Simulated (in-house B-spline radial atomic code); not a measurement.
Inner levels of einsteinium as electrons are removed. A shift is the extra binding of the orbital against the neutral atom ([Rn] 5f11 7s2). The density at the nucleus is averaged over the nuclear charge. Computed with a B-spline radial code for spherical atoms: Dirac-Hartree-Fock, average of the configuration, finite nuclei.

```
  ion  configuration  shift of 2p3/2 (eV)  shift of 2p1/2 (eV)  shift of 2s1/2 (eV)  radius of 2p3/2 (bohr)  radius of 2p1/2 (bohr)  radius of 2s1/2 (bohr)  Σ<r²> (bohr²)  change of density at nucleus (bohr⁻³)
Es70+  [Ar] 3d10 4s1              4689.68              4722.21              4696.48                0.051312                0.040199                 0.05017        0.43115                               -54805.9
Es71+      [Ar] 3d10              4819.37              4855.23              4824.47                0.051297                0.040188                0.050165        0.35711                                -114613
Es72+       [Ar] 3d9                    ?                    ?                    ?                       ?                       ?                       ?              ?                                      ?
Es73+       [Ar] 3d8                    ?                    ?                    ?                       ?                       ?                       ?              ?                                      ?
Es74+       [Ar] 3d7              5523.45              5573.34              5533.73                0.051169                0.040124                0.050091        0.29739                                -101856
Es75+       [Ar] 3d6              5762.44              5817.29              5774.51                0.051125                0.040102                0.050065        0.27834                               -97475.1
Es76+       [Ar] 3d5              6003.58              6063.53              6017.46                 0.05108                0.040079                0.050038         0.2597                               -93030.6
Es77+       [Ar] 3d4              6246.87              6312.06              6262.59                0.051034                0.040056                0.050011        0.24145                               -88521.4
Es78+       [Ar] 3d3               6492.3              6562.87              6509.89                0.050987                0.040032                0.049983         0.2236                               -83947.7
Es79+       [Ar] 3d2              6739.86              6815.96              6759.34                 0.05094                0.040008                0.049955        0.20612                               -79309.1
Es80+       [Ar] 3d1              6989.57              7071.33              7010.96                0.050892                0.039983                0.049926        0.18901                               -74605.5
Es81+   [Ne] 3s2 3p6               7241.4              7328.99              7264.74                0.050843                0.039957                0.049897        0.17226                               -69836.6
Es82+   [Ne] 3s2 3p5              7482.94               7581.1              7509.51                0.050835                0.039952                0.049858        0.15243                               -73216.5
Es83+   [Ne] 3s2 3p4              7726.06              7834.94              7755.86                0.050783                0.039919                0.049819        0.13289                               -76686.1
Es84+   [Ne] 3s2 3p3              7970.74              8090.49              8003.79                0.050731                0.039886                 0.04978        0.11363                               -80246.9
Es85+   [Ne] 3s2 3p2              8216.97              8347.77              8253.31                0.050678                0.039852                0.049741       0.094657                               -83900.8
Es86+   [Ne] 3s2 3p1              8464.76              8606.76              8504.42                0.050624                0.039818                0.049701       0.075957                               -87649.4
Es87+       [Ne] 3s2              8714.11              8867.47              8757.11                0.050571                0.039784                 0.04966       0.057528                               -91494.7
Es88+       [Ne] 3s1                    ?                    ?                    ?                       ?                       ?                       ?              ?                                      ?
Es89+   [He] 2s2 2p6              9219.15              9396.84              9248.31                0.050461                0.039712                0.049631         0.0228                                -476840
```

Task: Fill in the row of Es72+.

Result: shift of 2p3/2 (eV): 5051.91; shift of 2p1/2 (eV): 5092.31; shift of 2s1/2 (eV): 5058.7; radius of 2p3/2 (bohr): 0.051255; radius of 2p1/2 (bohr): 0.040168; radius of 2s1/2 (bohr): 0.050141; Σ<r²> (bohr²): 0.33676; change of density at nucleus (bohr⁻³): -110425.

Task: Fill in the row of Es73+.

Result: shift of 2p3/2 (eV): 5286.6; shift of 2p1/2 (eV): 5331.68; shift of 2s1/2 (eV): 5295.12; radius of 2p3/2 (bohr): 0.051213; radius of 2p1/2 (bohr): 0.040146; radius of 2s1/2 (bohr): 0.050116; Σ<r²> (bohr²): 0.31686; change of density at nucleus (bohr⁻³): -106172.

Task: Fill in the row of Es88+.

Result: shift of 2p3/2 (eV): 8965.96; shift of 2p1/2 (eV): 9131.4; shift of 2s1/2 (eV): 9002.07; radius of 2p3/2 (bohr): 0.050516; radius of 2p1/2 (bohr): 0.039748; radius of 2s1/2 (bohr): 0.049659; Σ<r²> (bohr²): 0.040058; change of density at nucleus (bohr⁻³): -282764.

Time and hardware: 21 timed runs behind this took 0.33 to 2.6 s of wall time each (median 0.46 s), on one thread (processor not recorded).
